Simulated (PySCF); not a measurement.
## Core levels of `[H][In-]([H])([H])[F]`, [FH3In]-

Geometry:
```
atom   x (Å)   y (Å)   z (Å)
 In1   0.014  -0.021  -0.128
  F2   0.015  -0.054   1.907
  H3   1.735  -0.037  -0.614
  H4  -0.818   1.491  -0.596
  H5  -0.871  -1.490  -0.631
```

Total charge -1.

Calculated values (PySCF 2.14.0): core levels, PBE0/pcJ-1 (dyall-v2z on In), gas phase, Gaussian nuclear model, PBE0-D3(BJ)/def2-SVP geometry.

Spinor energies are not binding energies: they lack relaxation and carry the functional's self-interaction error, while the splittings of deep shells compare well with spectra.

(1) List the spinor energies −ε of In1 between 25 eV and 9 keV with their spin–orbit splittings (2c X2C, spin–orbit coupling included (SNSO)).

(2) What binding energies does ΔSCF with one localised hole give?

Answers

(1) 
```csv
shell,−ε (eV),splitting (eV)
2s,4178.9,
2p1/2,3893.5,210.49
2p3/2,3683.0,
3s,798.2,
3p1/2,682.8,38.46
3p3/2,644.4,
3d3/2,440.9,7.75
3d5/2,433.1,
4s,120.00,
4p1/2,81.81,6.74
4p3/2,75.07,
```

(2) 
| atom | line | binding energy (eV) | −ε less binding energy (eV) | partner line (eV) |
| --- | --- | --- | --- | --- |
| In1 | 3d5/2 | 443.30 | -10.16 | 3d3/2 451.05 |

−ε falls short of the binding energy where the functional's self-interaction lifts the orbital by more than relaxation lowers the ion. The partner line adds the orbital splitting. Absolute values are off by a few eV, shifts between compounds are better.

Time and hardware: the PySCF run behind this (5 atoms in its input) took 25 s (wall time) on one thread of Arm Neoverse V1, with a peak memory of 0.73 GiB. The host was shared with other jobs.
